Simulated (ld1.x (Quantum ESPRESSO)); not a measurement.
uranium (U): variants of one TM potential

Base potential:

| Quantity | Value |
| --- | --- |
| Element | U (Z = 92) |
| Generator | ld1.x (Quantum ESPRESSO) 7.5 |
| Type | norm-conserving Troullier–Martins (Kleinman–Bylander form) |
| Functional | PBE |
| Relativity | scalar-relativistic |
| Frozen core | [Xe] 4f14 5d10 |
| Valence charge | 14 |
| Reference configuration | 5f2 6s2 6p6 6d2 7s2 7p0 |
| Partial waves | 6p (bound): rc 1.95 bohr; 6d (bound): rc 3.60 bohr; 5f (bound): rc 1.55 bohr; 6s (bound): rc 1.50 bohr |
| Local potential | the s channel |
| Core correction | none |

Occupied shells without a wave of their own: 7s. They enter only through the test configuration that unscreens the potential.

Cutoffs, loose and tight: the cutoffs (Ry, on a coarse ladder) from which the occupation-weighted sum of valence levels, in a spherical-Bessel basis at the reference potential, stays within 10 and 1 mRy of its value at 400 Ry. They do not see the model core or the augmentation charge, which bear on the density cutoff. Test errors are all-electron minus pseudo excitation energies from the reference, over the configurations 5f3 6s2 6p6 6d1 7s2 7p0; 5f3 6s2 6p6 6d1 7s1 7p0; 5f3 6s2 6p6 6d1 7s0 7p0; 5f3 6s2 6p6 6d1 7s1 7p1; 5f2 6s2 6p6 6d0 7s0 7p0; 5f3 6s2 6p6 6d1 7s0 7p2; 5f2 6s2 6p6 6d1 7s2 7p0. A dash means not determined; rows that change the core or the reference have their own tests. The largest error is taken over the tests solved by every variant that gives reliable tests at all: 5f2 6s2 6p6 6d0 7s0 7p0; 5f2 6s2 6p6 6d1 7s2 7p0; 5f3 6s2 6p6 6d1 7s0 7p0; 5f3 6s2 6p6 6d1 7s0 7p2.

A true bound ghost makes a file unfit for plane-wave use even where its test errors are small: the radial tests pick states by their node count and pass the ghost by.

On the changes marked as counting shells twice: ld1.x takes every shell without a wave as core, so the model core holds the marked electrons as well and exchange and correlation see them twice. This cancels in the reference configuration, but the file is broken for other ones, and its errors say nothing about a proper core correction.

```csv
change,outcome,"cutoff, loose","cutoff, tight",bound ghosts,largest test error (meV)
base,generated,100 Ry,110 Ry,none,-452
wave 5f (bound): rc 1.55 bohr becomes 5f (bound): rc 1.84 bohr,generated,80 Ry,100 Ry,none,-452
wave 6p (bound): rc 1.95 bohr becomes 6p (bound): rc 2.60 bohr,generated,100 Ry,110 Ry,none,-448
wave 6s (bound): rc 1.50 bohr becomes 6s (bound): rc 1.60 bohr,generated,100 Ry,110 Ry,none,-544
core correction a·sin(br)/r model core inside 1.64 bohr (7s counted twice),generated,100 Ry,110 Ry,none,-1506
wave 6d (bound): rc 3.60 bohr becomes 6d (bound): rc 4.92 bohr,generated,100 Ry,110 Ry,none,-335
local potential the d channel,failed: run_pseudo: Errors in PS-KS equation,–,–,–,–
```

**Question.** What comes out with this change to the base: wave 5f (bound): rc 1.55 bohr becomes 5f (bound): rc 1.46 bohr?

**Answer.** outcome: generated; cutoff, loose: 100 Ry; cutoff, tight: 120 Ry; bound ghosts: none; largest test error (meV): -452.

**Question.** What comes out with this change to the base: type PAW; waves now 6s (bound): rc 1.50 bohr; 7s (bound): rc 1.50 bohr; 6p (bound): rc 1.95 bohr; 7p (bound): rc 1.95 bohr; 6d (bound): rcut 3.15, rcutus 3.60 bohr; 6d channel at 0.95 Ry: rcut 3.15, rcutus 3.60 bohr; 5f (bound): rcut 1.35, rcutus 1.55 bohr; 5f channel at -0.15 Ry: rcut 1.35, rcutus 1.55 bohr; local potential all-electron potential smoothed inside 3.60 bohr (lloc = -1); core correction a·sin(br)/r model core, default radius (ld1.x builds one for every PAW set, though the input has nlcc=.false.); augmentation BESSEL, radius 1.55 bohr?

**Answer.** outcome: failed: compute_chi: n is too large. Cause: near the origin the numerical χ = (ε − T − V_loc)φ did not join its small-r series within 0.05 bohr.

**Question.** What comes out with this change to the base: core [Rn], valence charge 6; reference 5f3 6d2 7s1 7p0; waves now 7s (bound): rc 2.60 bohr; 7p (bound): rc 3.20 bohr; 6d (bound): rc 4.05 bohr; 5f (bound): rc 1.80 bohr; local potential all-electron potential smoothed inside 1.80 bohr (lloc = -2); core correction a·sin(br)/r model core, default radius (core density twice the valence density)?

**Answer.** outcome: generated; cutoff, loose: 90 Ry; cutoff, tight: 100 Ry; bound ghosts: s, p; largest test error (meV): -528.

Run times: 10 timed runs behind this (2 unconverged or failed) lasted 0.77 to 9.6 s of wall time each (median 4.1 s), on one thread (processor not recorded).
